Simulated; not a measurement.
`[F][GeH]([AlH2])[SiH3]` + `CNC` → `C[N](C)[AlH2]` + `[F][GeH2][SiH3]`  (cleavage of the Al–Ge bond)

Isolated molecules relaxed with PBE0-D4/def2-TZVP; ΔE leaves out vibrations. CCSD(T)/CBS adds triple-zeta CCSD(T) − MP2 to the extrapolated MP2 energy (def2 sets, frozen cores). This one scheme is used for every species. For Ge outer-core shells are correlated without core-valence functions, which leaves a few kJ/mol of doubt a bond. Scalar relativity is left out up to krypton.

| species | CCSD(T)/CBS(def2) energy (Eh) |
| --- | --- |
| `[F][GeH]([AlH2])[SiH3]` | -2710.62075 |
| `CNC` | -135.00321 |
| `C[N](C)[AlH2]` | -377.63984 |
| `[F][GeH2][SiH3]` | -2468.01111 |

Problem. Work out ΔE.

Solution. ΔE = (-377.63984) + (-2468.01111) − (-2710.62075) − (-135.00321) = -0.02699 Eh = -70.9 kJ/mol.

Largest T1 diagnostic among the species: 0.013.

In def2-TZVPP, CCSD(T) changes the Hartree–Fock value by −4.5 kJ/mol (the triples alone add −1.4 kJ/mol) and MP2 changes it by −11.7 kJ/mol. The D4 term adds −3.4 kJ/mol with B3LYP and −1.6 kJ/mol with PBE0; it sums over pairs of atoms, weighted by their polarisabilities, and B3LYP, whose exchange is more repulsive, gets the larger term.

B3LYP here is the variant with VWN-RPA as its local correlation; programs differ in this.

Wall times of runs on species here (8 to 12 atoms): PBE0-D4/def2-TZVPP single point (4 runs), 1.8 to 6 s each on 2 to 4 threads; PBE0-D4/def2-TZVP vibrational analysis (3 runs), 67 s to 5.2 min each on 2 threads. They ran on AMD EPYC 7R13 or Arm Neoverse V1 (where recorded). Some hosts were shared, so the times are rough. The program was a development build.
